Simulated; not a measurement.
The gradient vanishes at this geometry of SnH2(SiH3)2.

```xyz
11

Sn    -0.7517     0.0000    -0.6809
Si    -1.1157     0.0000     1.8398
H     -2.5594     0.0000     2.1616
H     -0.4909    -1.2028     2.4329
H     -0.4909     1.2028     2.4329
Si     1.7310     0.0000    -1.2821
H      2.5483     0.0000    -0.0487
H      2.0651    -1.2044    -2.0726
H      2.0651     1.2044    -2.0726
H     -1.5004     1.3593    -1.3550
H     -1.5004    -1.3593    -1.3550
```
Charge 0, spin multiplicity 1.

Problem. A frequency calculation with frozen-core MP2/def2-TZVP with def2 ECPs, restricted as run follows. What does it show?

Solution. First-order saddle, 74i cm⁻¹. Vibrational wavenumbers (cm⁻¹): 74i, 70, 78, 266, 308, 330, 407, 446, 536, 537, 590, 616 (the lowest ones). The lowest imaginary mode moves mainly H8, H9, H7. Stepping along it and relaxing lowers the energy by 0.025 eV: the bonds are kept, in a shape that is tetrahedral (that point against this one: another conformation, H–Si–Sn–Si torsions 59/60/179/180° against 0/60/120/180°), and the point group is then C2v (minimum).
